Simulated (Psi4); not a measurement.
Someone meant to run WB97X/6-31G* in Psi4 on CH6Si, charge +1, doublet, at a GFN2-xTB geometry (a state made from the parent by changing its charge; the spin is typed, not shown lowest).

Input for Psi4:
```
memory 2 GB

molecule {
1 2
Si   -0.66071676    0.06118779    0.05089248
C     1.28483350   -0.12038824   -0.09427836
H    -0.92510580   -1.15386917   -0.76598053
H    -0.61261775    1.54818426    0.04226087
H    -1.85540522   -0.06611071    0.93836651
H     1,56233549   -1.15194564    0.11557473
H     1.75878512    0.54673493    0.62368605
H     1.61304188    0.14270665   -1.10073220
}

set {
  basis 6-31g*
  reference uks
}

energy('wb97x')
print_variables()
```

What the program printed (banner, timings and long lists left out):

```
Traceback (most recent call last):
  File "psi4", line 375, in <module>
  File "<string>", line 15, in <module>
  File "site-packages/psi4/driver/molutil.py", line 285, in geometry
  File "site-packages/qcelemental/molparse/from_string.py", line 263, in from_string
  File "site-packages/qcelemental/molparse/from_string.py", line 237, in from_string
  File "site-packages/qcelemental/molparse/from_string.py", line 218, in parse_as_psi4_ish

qcelemental.exceptions.MoleculeFormatError: Unprocessable Molecule remnants under [psi4, xyz, xyz+, psi4+]:
H     1,56233549   -1.15194564    0.11557473

Printing out the relevant lines from the Psithon --> Python processed input file:
    from psi4.driver.wrapper_database import database, db, DB_RGT, DB_RXN
    from psi4.driver.wrapper_autofrag import auto_fragments
    psi4_io = core.IOManager.shared_object()
    core.set_memory_bytes(2000000000)

--> geometry("""
    1 2
    Si   -0.66071676    0.06118779    0.05089248
    C     1.28483350   -0.12038824   -0.09427836
    H    -0.92510580   -1.15386917   -0.76598053
    H    -0.61261775    1.54818426    0.04226087

!------------------------------------------------------------------!
!                                                                  !
!  Unprocessable Molecule remnants under [psi4, xyz, xyz+, psi4+]: !
! H     1,56233549   -1.15194564    0.11557473                     !
!                                                                  !
!------------------------------------------------------------------!
```

Find the mistake and give the fix.

A coordinate of atom 6 has a decimal comma. The program stops before any SCF cycle: `qcelemental.exceptions.MoleculeFormatError: Unprocessable Molecule remnants under [psi4, xyz, xyz+, psi4+]:`. Mend: use a decimal point.
```diff
-H     1,56233549   -1.15194564    0.11557473
+H     1.56233549   -1.15194564    0.11557473
```
The mended run converges to -330.74752 Eh.
